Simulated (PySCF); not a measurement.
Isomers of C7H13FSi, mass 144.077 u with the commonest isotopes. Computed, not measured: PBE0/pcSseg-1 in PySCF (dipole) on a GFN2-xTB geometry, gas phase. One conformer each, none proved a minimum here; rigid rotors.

**Question.** Order these by out-of-plane moment Σ m c² = (Ia + Ib − Ic)/2, smallest first.
A. `[F:1][C:2]1([SiH:3]2[CH2:4][CH2:5][CH2:6][CH2:7]2)[CH2:8][CH2:9]1` with F1–C2–Si3–C4 -72°, C2–Si3–C4–C5 -132°, Si3–C4–C5–C6 40°, C4–C5–C6–C7 -52°, C5–C6–C7–Si3 36°
B. `[CH2:1]=[C:2]([CH3:3])[C@@H:4]1[CH2:5][SiH2:6][C@@H:7]1[CH2:8][F:9]` with C1–C2–C4–C5 -167°, Si6–C7–C8–F9 71°, C2–C4–C5–Si6 -143°, C4–C5–Si6–C7 15°, C5–Si6–C7–C8 101°, C2–C4–C7–Si6 146°
C. `[CH:1]#[C:2][CH2:3][C@:4]([F:5])([CH2:6][CH3:7])[SiH2:8][CH3:9]` with C2–C3–C4–F5 -174°, C3–C4–C6–C7 180°, C3–C4–Si8–C9 -144°
D. `[CH2:1]=[CH:2][C@@H:3]1[CH2:4][C@@H:5]([F:6])[CH2:7][CH2:8][SiH2:9]1` with C1–C2–C3–C4 -132°, C2–C3–C4–C5 180°, C3–C4–C5–F6 -56°, C4–C5–C7–C8 -65°, C5–C7–C8–Si9 56°
E. `[CH2:1]=[C:2]([CH3:3])[Si@@H:4]1[CH2:5][CH2:6][CH2:7][C@H:8]1[F:9]` with C1–C2–Si4–C5 90°, C2–Si4–C5–C6 -134°, Si4–C5–C6–C7 40°, C5–C6–C7–C8 -51°, C6–C7–C8–F9 -80°
F. `[CH2:1]=[C:2]=[CH:3][C@@H:4]([CH2:5][CH2:6][CH3:7])[SiH2:8][F:9]` with C2–C3–C4–C5 129°, C3–C4–C5–C6 -63°, C4–C5–C6–C7 -178°, C3–C4–Si8–F9 -179°
G. `[CH2:1]=[C:2]=[CH:3][C@H:4]([CH2:5][F:6])[CH2:7][CH2:8][SiH3:9]` with C2–C3–C4–C5 -121°, C3–C4–C5–F6 -63°, C3–C4–C7–C8 -168°, C4–C7–C8–Si9 177°

**Answer.** F (30.36 u·Å²), G (37.81 u·Å²), D (53.48 u·Å²), A (63.59 u·Å²), B (68.91 u·Å²), E (85.74 u·Å²), C (108.99 u·Å²).

**Question.** Order these by rotational constant B, largest first.
A. `[CH2:1]=[CH:2][C@@H:3]1[CH2:4][C@@H:5]([F:6])[CH2:7][CH2:8][SiH2:9]1` with C1–C2–C3–C4 -132°, C2–C3–C4–C5 180°, C3–C4–C5–F6 -56°, C4–C5–C7–C8 -65°, C5–C7–C8–Si9 56°
B. `[CH2:1]=[C:2]([CH3:3])[Si@@H:4]1[CH2:5][CH2:6][CH2:7][C@H:8]1[F:9]` with C1–C2–Si4–C5 90°, C2–Si4–C5–C6 -134°, Si4–C5–C6–C7 40°, C5–C6–C7–C8 -51°, C6–C7–C8–F9 -80°
C. `[F:1][C:2]1([SiH:3]2[CH2:4][CH2:5][CH2:6][CH2:7]2)[CH2:8][CH2:9]1` with F1–C2–Si3–C4 -72°, C2–Si3–C4–C5 -132°, Si3–C4–C5–C6 40°, C4–C5–C6–C7 -52°, C5–C6–C7–Si3 36°
D. `[CH2:1]=[C:2]=[CH:3][C@H:4]([CH2:5][F:6])[CH2:7][CH2:8][SiH3:9]` with C2–C3–C4–C5 -121°, C3–C4–C5–F6 -63°, C3–C4–C7–C8 -168°, C4–C7–C8–Si9 177°
E. `[CH2:1]=[C:2]([CH3:3])[C@@H:4]1[CH2:5][SiH2:6][C@@H:7]1[CH2:8][F:9]` with C1–C2–C4–C5 -167°, Si6–C7–C8–F9 71°, C2–C4–C5–Si6 -143°, C4–C5–Si6–C7 15°, C5–Si6–C7–C8 101°, C2–C4–C7–Si6 146°
F. `[CH2:1]=[C:2]=[CH:3][C@@H:4]([CH2:5][CH2:6][CH3:7])[SiH2:8][F:9]` with C2–C3–C4–C5 129°, C3–C4–C5–C6 -63°, C4–C5–C6–C7 -178°, C3–C4–Si8–F9 -179°

**Answer.** E (1070 MHz), A (1032 MHz), F (1005 MHz), C (921.8 MHz), B (898.9 MHz), D (617.0 MHz).

**Question.** Order these by rotational constant A, largest first.
A. `[F:1][C:2]1([SiH:3]2[CH2:4][CH2:5][CH2:6][CH2:7]2)[CH2:8][CH2:9]1` with F1–C2–Si3–C4 -72°, C2–Si3–C4–C5 -132°, Si3–C4–C5–C6 40°, C4–C5–C6–C7 -52°, C5–C6–C7–Si3 36°
B. `[CH2:1]=[CH:2][C@@H:3]1[CH2:4][C@@H:5]([F:6])[CH2:7][CH2:8][SiH2:9]1` with C1–C2–C3–C4 -132°, C2–C3–C4–C5 180°, C3–C4–C5–F6 -56°, C4–C5–C7–C8 -65°, C5–C7–C8–Si9 56°
C. `[CH:1]#[C:2][CH2:3][C@:4]([F:5])([CH2:6][CH3:7])[SiH2:8][CH3:9]` with C2–C3–C4–F5 -174°, C3–C4–C6–C7 180°, C3–C4–Si8–C9 -144°
D. `[CH2:1]=[C:2]([CH3:3])[Si@@H:4]1[CH2:5][CH2:6][CH2:7][C@H:8]1[F:9]` with C1–C2–Si4–C5 90°, C2–Si4–C5–C6 -134°, Si4–C5–C6–C7 40°, C5–C6–C7–C8 -51°, C6–C7–C8–F9 -80°
E. `[CH2:1]=[C:2]=[CH:3][C@@H:4]([CH2:5][CH2:6][CH3:7])[SiH2:8][F:9]` with C2–C3–C4–C5 129°, C3–C4–C5–C6 -63°, C4–C5–C6–C7 -178°, C3–C4–Si8–F9 -179°
F. `[CH2:1]=[C:2]=[CH:3][C@H:4]([CH2:5][F:6])[CH2:7][CH2:8][SiH3:9]` with C2–C3–C4–C5 -121°, C3–C4–C5–F6 -63°, C3–C4–C7–C8 -168°, C4–C7–C8–Si9 177°
G. `[CH2:1]=[C:2]([CH3:3])[C@@H:4]1[CH2:5][SiH2:6][C@@H:7]1[CH2:8][F:9]` with C1–C2–C4–C5 -167°, Si6–C7–C8–F9 71°, C2–C4–C5–Si6 -143°, C4–C5–Si6–C7 15°, C5–Si6–C7–C8 101°, C2–C4–C7–Si6 146°

**Answer.** A (2495 MHz), D (2182 MHz), B (2053 MHz), F (1764 MHz), G (1719 MHz), C (1655 MHz), E (1085 MHz).

| SMILES | point group | Ia (u·Å²) | Ib (u·Å²) | Ic (u·Å²) | κ | μa (D) | μb (D) | μc (D) |
| --- | --- | --- | --- | --- | --- | --- | --- | --- |
| C=C=C[C@H](CF)CC[SiH3] | C1 | 286.51 | 819.07 | 1029.96 | -0.80 | 0.28 | 0.75 | 1.59 |
| C=C(C)[Si@@H]1CCC[C@H]1F | C1 | 231.62 | 562.23 | 622.37 | -0.87 | 1.42 | 1.18 | 1.23 |
| C=C[C@@H]1C[C@@H](F)CC[SiH2]1 | C1 | 246.16 | 489.80 | 629.00 | -0.63 | 0.52 | 0.42 | 1.43 |
| FC1([SiH]2CCCC2)CC1 | C1 | 202.54 | 548.23 | 623.59 | -0.87 | 1.12 | 1.52 | 0.31 |
| C=C=C[C@@H](CCC)[SiH2]F | C1 | 465.98 | 502.64 | 907.91 | 0.70 | 1.38 | 0.81 | 0.48 |
| C=C(C)[C@@H]1C[SiH2][C@@H]1CF | C1 | 294.03 | 472.18 | 628.38 | -0.42 | 1.42 | 1.32 | 0.24 |
| C#CC[C@](F)(CC)[SiH2]C | C1 | 305.37 | 493.10 | 580.48 | -0.61 | 0.20 | 0.00 | 1.03 |

Cost: 7 timed runs behind this (PBE0/pcSseg-1 NMR shielding; inputs of 22 atoms) took 42 s to 2.1 min of wall time each (median 48 s), on one thread of various Arm Neoverse and Intel Xeon processors (where recorded). Some hosts were shared with other jobs.
